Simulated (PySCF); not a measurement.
**Vibration and rotation of AlAt⁻**

UHF-CCSD(T) constants of AlAt⁻, ²Π (doublet), unpaired electrons π ↑ (PySCF, scalar-relativistic core potentials, basis sets Al def2-SVPD, At def2-SVPD with ECP60; masses 26.9815 and 209.9871 u):

* ωe: 160.6 cm⁻¹
* ωexe: 1.29 cm⁻¹
* Be: 0.079965 cm⁻¹
* αe: 0.000734 cm⁻¹
* D (centrifugal): 7.93e-08 cm⁻¹

Q: Give the vibrational terms G(v) and spacings up to v = 6.

A: G(v) = ωe(v+½) − ωexe(v+½)².

| v | G(v) (cm⁻¹) | G(v) − G(v−1) | Bv (cm⁻¹) |
| --- | --- | --- | --- |
| 0 | 80.0 |  | 0.07960 |
| 1 | 238.0 | 158.0 | 0.07886 |
| 2 | 393.4 | 155.4 | 0.07813 |
| 3 | 546.3 | 152.9 | 0.07740 |
| 4 | 696.6 | 150.3 | 0.07666 |
| 5 | 844.3 | 147.7 | 0.07593 |
| 6 | 989.4 | 145.1 | 0.07519 |

Correlated steps freeze 9 core orbitals. These are scalar-relativistic numbers at best; spin–orbit coupling would shift them, the dissociation energy most. The state was picked by a PBE0 search and need not be the measured ground state.
